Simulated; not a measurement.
The aim was a calculation of C2HF3O2, charge +1, doublet, at the geometry of the source list (a state made from the parent by changing its charge; the spin is typed, not shown lowest) with MP2/STO-3G.

Here is a job for the program.
Input:
```yaml
crystal:
  periodic: [false, false, false]
  atoms:
    - {symbol: O, position_ang: [1.24100000, -0.78730000, 0.34200000]}
    - {symbol: C, position_ang: [0.60540000, 0.29700000, -0.04900000]}
    - {symbol: O, position_ang: [1.08720000, 1.34450000, -0.34540000]}
    - {symbol: C, position_ang: [-0.93040000, 0.01890000, -0.07510000]}
    - {symbol: F, position_ang: [-1.37440000, -0.33420000, 1.13520000]}
    - {symbol: F, position_ang: [-1.61140000, 1.09280000, -0.46180000]}
    - {symbol: F, position_ang: [-1.22270000, -0.97700000, -0.91730000]}
    - {symbol: H, position_ang: [2.20530000, -0.65460000, 0.37150000]}
basis:
  gaussian:
    orbitals: STO-3G
total_charge: 1
magnetization: {spin_polarized: true, initial_magnetization: 2}
correlation: {method: mp2}
```

What the program printed (banner, timings and long lists left out):

```
Error: a molecule whose nuclei and cores have a total charge of 56 cannot have a net charge of 1 together with 2 unpaired electrons
```

### Question
What went wrong, and how is it mended?

### Answer
initial_magnetization was given the multiplicity, not the unpaired electrons. The program stops before any SCF cycle: `Error: a molecule whose nuclei and cores have a total charge of 56 cannot have a net charge of 1 together with 2 unpaired electrons`. Mend: 1.
```diff
 total_charge: 1
-magnetization: {spin_polarized: true, initial_magnetization: 2}
+magnetization: {spin_polarized: true, initial_magnetization: 1}
 correlation: {method: mp2}
```
The mended run converges to -517.12776 Eh.
